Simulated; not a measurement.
Pt3+, configuration [Xe] 4f14 5d7 (the NIST ground configuration).

All-electron calculation, Dirac Kohn-Sham, PBE, spin-unpolarised, spherical densities, finite nucleus; open shells are shared between the two j in proportion to 2j + 1; Fermi nuclear charge, rms radius 5.427 fm. Program: a radial shooting solver on a logarithmic mesh with Libxc functionals.

Energy parts (hartree):
part                       energy
total                 -18440.6234
kinetic                21085.3481
electron-nucleus      -46259.3763
Hartree                 7089.4358
exchange-correlation    -356.0310

Orbitals (lengths in bohr, moments of r in powers of bohr; <r^-3> diverges for s and p1/2; r(90%) holds 90 % of the orbital's charge):
orbital	occ.	eigenvalue (hartree)	r(90%)	<r^-3>	small-component weight
1s1/2	2	-2877.761	0.0313	-	8.74e-02
2s1/2	2	-506.2655	0.112	-	2.00e-02
2p1/2	2	-485.4181	0.0984	-	2.01e-02
2p3/2	4	-421.8839	0.110	19610	1.79e-02
3s1/2	2	-119.9069	0.275	-	6.66e-03
3p1/2	2	-110.5167	0.266	-	6.61e-03
3p3/2	4	-96.55043	0.288	4536	5.98e-03
3d3/2	4	-80.86379	0.261	790.6	5.86e-03
3d5/2	6	-77.85327	0.267	659.1	5.69e-03
4s1/2	2	-26.78785	0.596	-	2.24e-03
4p1/2	2	-22.79760	0.607	-	2.15e-03
4p3/2	4	-19.47158	0.656	1083	1.91e-03
4d3/2	4	-12.92433	0.690	168.5	1.71e-03
4d5/2	6	-12.30570	0.706	137.3	1.65e-03
4f5/2	6	-3.94308	0.826	27.97	1.27e-03
4f7/2	8	-3.81603	0.838	26.59	1.24e-03
5s1/2	2	-5.02252	1.36	-	5.54e-04
5p1/2	2	-3.74304	1.49	-	4.74e-04
5p3/2	4	-3.18458	1.62	178.9	4.03e-04
5d3/2	2.8	-1.46010	2.21	16.89	2.37e-04
5d5/2	4.2	-1.39970	2.28	13.46	2.23e-04

The highest occupied level is 5d5/2 at -38.088 eV. The electron density at the nucleus is 1.974e+06 e/bohr^3. Summed over all electrons, <r^2> = 37.55 bohr^2, which gives a Langevin (diamagnetic) susceptibility term of -29.7 x 10^-6 cm^3/mol.

The run behind this took 0.21 s of wall time on one thread (processor not recorded).
